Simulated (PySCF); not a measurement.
**Ionisation energy of Rf⁶³⁺ by level of theory**

Rf⁶³⁺ [Kr] 4d5 (6S) → Rf⁶⁴⁺ [Kr] 4d4 (5D), as a difference of total energies. All numbers are calculated (PySCF 2.14, the spin-free X2C one-electron Hamiltonian (Gaussian nucleus), in an uncontracted even-tempered set (18 s from 10 bohr⁻², ratio 2.5; 14 p from 13 bohr⁻², ratio 2.5; 8 d from 13 bohr⁻², ratio 2.5; 4 f from 58 bohr⁻², ratio 2.7; 3 g from 87 bohr⁻², ratio 2.7)). Correlated levels: outer shells: [Ar] 3d10 frozen; virtual orbitals above 40 to 60 times the deepest correlated orbital energy dropped. The calculations carry no spin-orbit coupling.

| method | ionisation energy (eV) |
| --- | --- |
| UHF | 4348.9 |
| LDA | 4347.8 |
| PBE | 4348.0 |
| PBE0 | 4348.7 |
| r2SCAN | 4349.7 |
| MP2 (outer shells) | 4348.8 |
| SCS-MP2 (outer shells) | 4348.6 |

Spin-orbit coupling is strong in these open shells (close to jj coupling). The scalar numbers leave it out and a first-order estimate fails, so it can dominate the gap to the real levels.

Breit and QED terms and the two-electron picture change are absent.

For comparison: 4287 ± 19 eV (theoretical estimate listed by NIST; NIST Atomic Spectra Database, ionization energies).
